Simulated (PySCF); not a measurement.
## 15N chemical shifts

How the numbers were obtained: GIAO PBE0/pcSseg-1 shieldings, geometry from GFN2-xTB, in PySCF 2.14.0 with density-fitted response routines (rapidly exchanging positions averaged, relativity neglected, one conformer, no solvent).

Shieldings were converted by a linear fit to measured shifts: 15N: δ = -148.07 − 0.921σ (rms 6.3 ppm, 71 shifts vs CH3NO2, solution or neat liquid). Occasional misses reach two or three times the rms, and more in compound classes unlike the fitted ones.

Problem. Give the 15N shifts of `Cc1ccnn1[SiH3]`, `CC(C)CC(=O)[Si@H](N)[SiH3]`.

Solution. 
```tsv
compound	environment	δ (ppm)
[CH3:1][c:2]1[cH:3][cH:4][n:5][n:6]1[SiH3:7]	N5: pyridine-type nitrogen of an azole	-60.2
[CH3:1][c:2]1[cH:3][cH:4][n:5][n:6]1[SiH3:7]	N6: pyrrole-type ring nitrogen	-190.8
CC(C)CC(=O)[Si@H](N)[SiH3]	nitrogen bonded to Si, 2 H	-386.4
```

Problem. Order these by 15N shift, lowest first.
A. CNC(=O)[C@@H](C=O)O[SiH3]
B. NC[C@H]1C[C@H]([SiH2]O[SiH3])C1
C. C=C[C@@H](C)[Si@](C)(O)[SiH2]N
D. N#C[C@H]1C=C(C[SiH3])C1

Solution. C (-396.7 ppm, nitrogen bonded to Si, 2 H), B (-362.5 ppm, amine nitrogen), A (-286.3 ppm, amide-type nitrogen), D (-119.1 ppm, nitrile nitrogen).

Cost: 6 timed runs behind this (PBE0/pcSseg-1 NMR shielding; inputs of 15 to 24 atoms) took 37 s to 1.9 min of wall time each (median 60 s), on one thread of various Arm Neoverse processors. The hosts were shared with other jobs.
